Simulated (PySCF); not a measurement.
PySCF input (MN15/def2-TZVPD):

```python
from pyscf import gto, scf, dft

mol = gto.M(
    atom='''
    O     1.45394501   -0.20785379    0.05455583
    C     0.27194834   -0.12038035    0.00643112
    C    -1.09230295   -0.60272092   -0.07611734
    C    -0.90878382    0.71139686   -0.00718105
    H    -1.25672953    1.73305677    0.02475698
    ''',
    basis='def2-tzvpd',
    charge=0,
    spin=1,
    verbose=4,
)

mf = dft.UKS(mol, xc='mn15').density_fit(auxbasis='def2-universal-jkfit')
mf.grids.level = 4
mf.conv_tol = 1e-9
mf.max_cycle = 100
mf.max_memory = 1500
mf.kernel()
if not mf.converged:
    mf = mf.newton()
    mf.kernel(mf.make_rdm1())
for _ in range(2):
    mo, _, stable, _ = mf.stability(return_status=True)
    if stable:
        break
    mf.kernel(mf.make_rdm1(mo, mf.mo_occ))
mf.analyze()
```

Output:

```
PySCF version 2.14.0

[INPUT] verbose = 4
[INPUT] num. atoms = 5
[INPUT] num. electrons = 27
[INPUT] charge = 0
[INPUT] spin (= nelec alpha-beta = 2S) = 1
[INPUT] symmetry False subgroup None
[INPUT] Mole.unit = angstrom
[INPUT] Symbol           X                Y                Z      unit          X                Y                Z       unit  Magmom
[INPUT]  1 O      1.453945010000  -0.207853790000   0.054555830000 AA    2.747557869078  -0.392786737053   0.103095577198 Bohr   0.0
[INPUT]  2 C      0.271948340000  -0.120380350000   0.006431120000 AA    0.513907882630  -0.227485892279   0.012153055474 Bohr   0.0
[INPUT]  3 C     -1.092302950000  -0.602720920000  -0.076117340000 AA   -2.064153420554  -1.138977468346  -0.143840925930 Bohr   0.0
[INPUT]  4 C     -0.908783820000   0.711396860000  -0.007181050000 AA   -1.717352526236   1.344345231276  -0.013570217787 Bohr   0.0
[INPUT]  5 H     -1.256729530000   1.733056770000   0.024756980000 AA   -2.374874624353   3.275002653623   0.046783911871 Bohr   0.0

nuclear repulsion = 88.8324348186825
number of shells = 58
number of NR pGTOs = 222
number of NR cGTOs = 160
basis = def2-tzvpd
ecp = {}

******** <class 'pyscf.df.df_jk.DFUKS'> ********
method = DFUKS
initial guess = minao
damping factor = 0
level_shift factor = 0
DIIS = <class 'pyscf.scf.diis.CDIIS'>
diis_start_cycle = 1
diis_space = 8
diis_damp = 0
SCF conv_tol = 1e-09
SCF conv_tol_grad = None
SCF max_cycles = 100
direct_scf = False
number electrons alpha = 14  beta = 13
XC library pyscf.dft.libxc version 7.1.2
    S. Lehtola, C. Steigemann, M. J. T. Oliveira, and M. A. L. Marques,  SoftwareX 7, 1–5 (2018)
XC functionals = mn15
    H. S. Yu, X. He, S. L. Li, and D. G. Truhlar,  Chem. Sci. 7, 5032–5051 (2016)
    H. S. Yu, X. He, S. L. Li, and D. G. Truhlar,  Chem. Sci. 7, 5032–5051 (2016)
radial grids:
    Treutler-Ahlrichs [JCP 102, 346 (1995); DOI:10.1063/1.469408] (M4) radial grids

becke partition: Becke, JCP 88, 2547 (1988); DOI:10.1063/1.454033
pruning grids: <function nwchem_prune>
grids dens level: 4
symmetrized grids: False
atomic radii adjust function: <function treutler_atomic_radii_adjust>
small_rho_cutoff = 0
Set gradient conv threshold to 3.16228e-05
tot grids = 129792
******** <class 'pyscf.df.df.DF'> ********
auxbasis = def2-universal-jkfit
init E= -190.642532838554
  alpha nocc = 14  HOMO = -0.201675885704667  LUMO = -0.040241237489699
  beta  nocc = 13  HOMO = -0.351601263702119  LUMO = -0.201675885704667

WARN: HOMO -0.201675885704667 >= LUMO -0.201675885704667
[...]
  beta  nocc = 13  HOMO = -0.353163946375797  LUMO = -0.121776703062359
  HOMO = -0.282732887822  LUMO = -0.121776703062  gap/eV = 4.37984
Extra cycle  E= -189.840888655367  delta_E= -1.53e-10  |g|= 1.79e-05  |ddm|= 4.08e-05
converged SCF energy = -189.840888655367  <S^2> = 0.75425056  2S+1 = 2.0042461
uhf_internal: lowest eigs of H = [0.19472219 0.21006836 0.27581184]
<class 'pyscf.df.df_jk.DFUKS'> wavefunction is stable in the internal stability analysis
**** SCF Summaries ****
Total Energy =                        -189.840888655366598
Nuclear Repulsion Energy =              88.832434818682486
One-electron Energy =                 -432.285310211559874
Two-electron Energy =                  153.611986737510819
Two-electron Coulomb Energy =          178.479329180469364
DFT Exchange-Correlation Energy =      -24.867342442958545
HOMO-LUMO gap [eV] =                     4.379840875791172
**** MO energy ****
                             alpha | beta                alpha | beta
MO #1   energy= -18.8622451420211  | -18.8572617920672  occ= 1 | 1
MO #2   energy= -10.1919702352581  | -10.1902119626829  occ= 1 | 1
MO #3   energy= -10.1242260171941  | -10.122701224814   occ= 1 | 1
MO #4   energy= -10.1165361869421  | -10.1115271223588  occ= 1 | 1
MO #5   energy= -1.14100672985903  | -1.13047107977327  occ= 1 | 1
MO #6   energy= -0.986203196180568 | -0.972941800892123 occ= 1 | 1
MO #7   energy= -0.665905368074093 | -0.654592240569155 occ= 1 | 1
MO #8   energy= -0.588724724033217 | -0.569515189997389 occ= 1 | 1
MO #9   energy= -0.545198533295423 | -0.523483919572178 occ= 1 | 1
MO #10  energy= -0.518543427227801 | -0.511893667060252 occ= 1 | 1
MO #11  energy= -0.490184929524897 | -0.467259416087479 occ= 1 | 1
MO #12  energy= -0.399271215104879 | -0.37038677539282  occ= 1 | 1
MO #13  energy= -0.37804201843327  | -0.353163946375797 occ= 1 | 1
MO #14  energy= -0.282732887821638 | -0.121776703062359 occ= 1 | 0
MO #15  energy= -0.0148823675018832 | -0.00714510225040144 occ= 0 | 0
MO #16  energy= 0.0319140738477586 | 0.0420029957752727 occ= 0 | 0
MO #17  energy= 0.0521095154607315 | 0.054192825622597  occ= 0 | 0
MO #18  energy= 0.0697523926090519 | 0.072382135327157  occ= 0 | 0
MO #19  energy= 0.088558017591232  | 0.0945093045473122 occ= 0 | 0
MO #20  energy= 0.113881567802219  | 0.114324255467014  occ= 0 | 0
MO #21  energy= 0.11964015673605   | 0.122525725920894  occ= 0 | 0
MO #22  energy= 0.131473855431318  | 0.133631606380461  occ= 0 | 0
MO #23  energy= 0.139777642911903  | 0.14907379108329   occ= 0 | 0
MO #24  energy= 0.183062262198965  | 0.188194709859104  occ= 0 | 0
MO #25  energy= 0.188665051281187  | 0.201059805244756  occ= 0 | 0
MO #26  energy= 0.198175431600787  | 0.204562787887365  occ= 0 | 0
MO #27  energy= 0.211833375976329  | 0.214917874384041  occ= 0 | 0
MO #28  energy= 0.23326624835248   | 0.235095801195636  occ= 0 | 0
MO #29  energy= 0.235722094758677  | 0.2429734580498    occ= 0 | 0
MO #30  energy= 0.26056730566793   | 0.273499764346439  occ= 0 | 0
MO #31  energy= 0.281910612006164  | 0.282663950134535  occ= 0 | 0
MO #32  energy= 0.284637721870649  | 0.292043659344406  occ= 0 | 0
MO #33  energy= 0.290513030464568  | 0.295055954702485  occ= 0 | 0
MO #34  energy= 0.292797239065859  | 0.30336674761314   occ= 0 | 0
MO #35  energy= 0.2950106983413    | 0.303375062600542  occ= 0 | 0
MO #36  energy= 0.323034611996219  | 0.329795352989657  occ= 0 | 0
MO #37  energy= 0.337582495052903  | 0.343995591357646  occ= 0 | 0
MO #38  energy= 0.342009214713789  | 0.345422862036737  occ= 0 | 0
MO #39  energy= 0.347188853702959  | 0.349417440883774  occ= 0 | 0
MO #40  energy= 0.37669811247825   | 0.387013339142473  occ= 0 | 0
MO #41  energy= 0.386137428839784  | 0.389236280101178  occ= 0 | 0
MO #42  energy= 0.387948222190383  | 0.393942243899324  occ= 0 | 0
MO #43  energy= 0.427999351608003  | 0.433212767044413  occ= 0 | 0
MO #44  energy= 0.436195196692908  | 0.443446808422079  occ= 0 | 0
MO #45  energy= 0.451614422610978  | 0.45220678107619   occ= 0 | 0
MO #46  energy= 0.471755329681315  | 0.473443789024191  occ= 0 | 0
MO #47  energy= 0.491108645344969  | 0.506620598908112  occ= 0 | 0
MO #48  energy= 0.514214790719844  | 0.516538670790278  occ= 0 | 0
MO #49  energy= 0.550127048526544  | 0.553921014086836  occ= 0 | 0
MO #50  energy= 0.569798728435534  | 0.570459377563237  occ= 0 | 0
MO #51  energy= 0.575884161378601  | 0.578578289538861  occ= 0 | 0
MO #52  energy= 0.576498753887495  | 0.57904477987988   occ= 0 | 0
MO #53  energy= 0.583349412501709  | 0.593806437270718  occ= 0 | 0
MO #54  energy= 0.59301948428202   | 0.594591346860285  occ= 0 | 0
MO #55  energy= 0.621801714979448  | 0.630127942884776  occ= 0 | 0
MO #56  energy= 0.65261020221722   | 0.656981465305719  occ= 0 | 0
MO #57  energy= 0.663453973527425  | 0.669015295998751  occ= 0 | 0
MO #58  energy= 0.675595036464782  | 0.68045586677297   occ= 0 | 0
MO #59  energy= 0.684240379281491  | 0.688937029780844  occ= 0 | 0
MO #60  energy= 0.709528441123172  | 0.714944732039001  occ= 0 | 0
MO #61  energy= 0.72945620733161   | 0.733185015191079  occ= 0 | 0
MO #62  energy= 0.743428143952345  | 0.743457477767988  occ= 0 | 0
MO #63  energy= 0.778461473908564  | 0.784241846308422  occ= 0 | 0
MO #64  energy= 0.809083357529598  | 0.81529151273697   occ= 0 | 0
MO #65  energy= 0.828871701862607  | 0.840041108109408  occ= 0 | 0
MO #66  energy= 0.849353457195157  | 0.856195747809706  occ= 0 | 0
MO #67  energy= 0.865307974015329  | 0.869995558112617  occ= 0 | 0
MO #68  energy= 0.907320852709486  | 0.91362644875575   occ= 0 | 0
MO #69  energy= 0.94290312155778   | 0.947425262072507  occ= 0 | 0
MO #70  energy= 0.968882619007221  | 0.974022159870024  occ= 0 | 0
MO #71  energy= 0.992222318047279  | 1.00298178315468   occ= 0 | 0
MO #72  energy= 1.07494710821668   | 1.08114783184018   occ= 0 | 0
MO #73  energy= 1.14021840848361   | 1.1642008677549    occ= 0 | 0
MO #74  energy= 1.16327816861162   | 1.17581256458293   occ= 0 | 0
MO #75  energy= 1.18507912864828   | 1.19378474668003   occ= 0 | 0
MO #76  energy= 1.19753783513233   | 1.21923541757807   occ= 0 | 0
MO #77  energy= 1.21743402322478   | 1.22478397508377   occ= 0 | 0
MO #78  energy= 1.2737356883917    | 1.29085851887177   occ= 0 | 0
MO #79  energy= 1.28279298767346   | 1.29660623211504   occ= 0 | 0
MO #80  energy= 1.35399068489512   | 1.37669572109196   occ= 0 | 0
MO #81  energy= 1.42557784094965   | 1.44853354668763   occ= 0 | 0
MO #82  energy= 1.46126201126048   | 1.47133358926527   occ= 0 | 0
MO #83  energy= 1.47185046115434   | 1.48374203255582   occ= 0 | 0
MO #84  energy= 1.60099861600197   | 1.61235150432855   occ= 0 | 0
MO #85  energy= 1.67117909191424   | 1.70531891746825   occ= 0 | 0
MO #86  energy= 1.73523948959976   | 1.7396627313875    occ= 0 | 0
MO #87  energy= 1.73920378478151   | 1.74270842954507   occ= 0 | 0
MO #88  energy= 1.77806937480961   | 1.7767554349068    occ= 0 | 0
MO #89  energy= 1.78229346839386   | 1.79807667065549   occ= 0 | 0
MO #90  energy= 1.83290106180135   | 1.84276502599603   occ= 0 | 0
MO #91  energy= 1.87306300346153   | 1.88021088320345   occ= 0 | 0
MO #92  energy= 1.93610643161103   | 1.94056388704902   occ= 0 | 0
MO #93  energy= 1.99078283747224   | 1.99335798528705   occ= 0 | 0
MO #94  energy= 1.99786859408822   | 2.00420784209013   occ= 0 | 0
MO #95  energy= 2.01132182321953   | 2.02298269760903   occ= 0 | 0
MO #96  energy= 2.12206255333634   | 2.12569135976725   occ= 0 | 0
MO #97  energy= 2.16731921990872   | 2.18511234444336   occ= 0 | 0
MO #98  energy= 2.20951506051739   | 2.20966180141974   occ= 0 | 0
MO #99  energy= 2.236206021027     | 2.24888600618416   occ= 0 | 0
MO #100 energy= 2.30975584006065   | 2.31085658201327   occ= 0 | 0
MO #101 energy= 2.36465302898227   | 2.37422572149828   occ= 0 | 0
MO #102 energy= 2.42272863987166   | 2.44283323657698   occ= 0 | 0
MO #103 energy= 2.48198422108811   | 2.49509681317468   occ= 0 | 0
MO #104 energy= 2.50168331279898   | 2.49677593277117   occ= 0 | 0
[...]
```
